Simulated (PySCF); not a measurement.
One of the candidates below gave these computed data.

All candidates are C2H10BN.

- Dipole: 5.23 D [PBE0-D3(BJ)/def2-SVP]
- XPS: B1s 193.7, C1s 289.0, C1s 292.5, N1s 407.5 eV [ΔSCF SCAN, pcX-2 on the ionised atom, pcseg-1 elsewhere, spin-free X2C]
- Couplings: largest of the computed one-bond spin–spin couplings (means over like bonds): 13C–1H +145.6 (×3), 13C–1H +120.6 (×3), 11B–1H +106.5 (×2), 15N–1H -71.0 (×2), 13C–11B +50.3, 15N–13C -7.2, 15N–11B -2.6 Hz [B3LYP/pcJ-1, spin–dipole term left out for some pairs]
- Rotational structure: rotational constants A, B, C: 21.502, 3.513, 3.278 GHz [PBE0-D3(BJ)/def2-SVP]

Gas-phase values; electronic properties from PySCF, density fitting. Levels stand in brackets. The structure is a single PBE0-D3(BJ)/def2-SVP conformer in the gas phase; no vibrational or solvent corrections.

Task: Which candidate is it?
A. `C[BH-](C)[NH3+]`
B. `CC[BH2-][NH3+]`
C. `[H]B([H])([H])<-N(C)C`
D. `C[BH2-][NH2+]C`

Result: D. It is `C[BH2-][NH2+]C`. Numbering: `[CH3:1][BH2-:2][NH2+:3][CH3:4]`. The couplings run between: +145.6 Hz, N-methyl carbon [C4] and its hydrogen (with 2 like pairs); +120.6 Hz, sp3 carbon bound to boron [C1] and its hydrogen (with 2 like pairs); +106.5 Hz, four-coordinate boron [B2] and its hydrogen (with 1 like pair); -71.0 Hz, nitrogen bonded to B, C and 2 H [N3] and its hydrogen (with 1 like pair); +50.3 Hz, sp3 carbon bound to boron [C1] and four-coordinate boron [B2]; -7.2 Hz, nitrogen bonded to B, C and 2 H [N3] and N-methyl carbon [C4]; -2.6 Hz, nitrogen bonded to B, C and 2 H [N3] and four-coordinate boron [B2]. The core levels belong to: B1s 193.7 eV, four-coordinate boron [B2]; C1s 289.0 eV, sp3 carbon bound to boron [C1]; C1s 292.5 eV, N-methyl carbon [C4]; N1s 407.5 eV, nitrogen bonded to B, C and 2 H [N3]. The optimised geometry has point group Cs and is an asymmetric top.

The others, at the same levels:
- `[H]B([H])([H])<-N(C)C` fails: its computed core binding energies are B1s 193.6, C1s 292.3 (×2), N1s 407.2 eV, rotational constant A is 8.187 GHz (against 21.502 GHz) and smallest rotational constant is 4.628 GHz (against 3.278 GHz).
- `C[BH-](C)[NH3+]` fails: its computed core binding energies are B1s 193.9, C1s 289.0 (×2), N1s 407.8 eV, rotational constant A is 7.010 GHz (against 21.502 GHz) and smallest rotational constant is 3.990 GHz (against 3.278 GHz).
- `CC[BH2-][NH3+]` fails: its computed core binding energies are B1s 193.8, C1s 289.1, C1s 290.1, N1s 407.9 eV, rotational constant A is 11.999 GHz (against 21.502 GHz) and smallest rotational constant is 3.759 GHz (against 3.278 GHz).

Each candidate is one conformer, not necessarily the lowest. The conformers computed, where there is a choice (atom-mapped SMILES and torsion angles):
- `[CH3:1][BH2-:2][NH2+:3][CH3:4]`: C1–B2–N3–C4 180°
- `[CH3:1][CH2:2][BH2-:3][NH3+:4]`: C1–C2–B3–N4 -62°

Cost: 9 timed runs behind this (inputs of 14 atoms) took 13 to 52 s of wall time each (median 29 s), on one thread of AMD EPYC (where recorded). For example: PBE0-D3(BJ)/def2-SVP geometry optimisation (4 runs), 13 to 52 s each; B3LYP/pcJ-1 indirect spin-spin coupling, 24 s. This isn't a like-for-like benchmark. Some hosts were shared, so the times are rough.
